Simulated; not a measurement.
Ba XLVII, configuration [He] 2p6 3p2 (not the ground configuration).

All-electron calculation, scalar-relativistic Kohn-Sham, PBE, spin-unpolarised, spherical densities, finite nucleus; Fermi nuclear charge, rms radius 4.8378 fm. Program: a radial shooting solver on a logarithmic mesh with Libxc functionals.

Energy parts (eV):
part                      energy
total                 -152875.72
kinetic                163209.96
electron-nucleus      -327258.37
Hartree                 13523.92
exchange-correlation    -2351.23

Orbitals (lengths in bohr, moments of r in powers of bohr; <r^-3> diverges for s and p1/2; r(90%) holds 90 % of the orbital's charge):
| orbital | occ. | eigenvalue (eV) | <r> | r(90%) | <r^2> | <r^-3> |
|---|---|---|---|---|---|---|
| 1s | 2 | -40801.07 | 0.02554 | 0.0460 | 0.0008851 | - |
| 2p | 6 | -8543.660 | 0.09313 | 0.151 | 0.01052 | 7463 |
| 3p | 2 | -3584.023 | 0.2445 | 0.361 | 0.06896 | 2049 |

The highest occupied level is 3p at -3584.0 eV. The electron density at the nucleus is 2.917e+05 e/bohr^3 (large components only).

The run behind this took 0.04 s of wall time on one thread (processor not recorded).
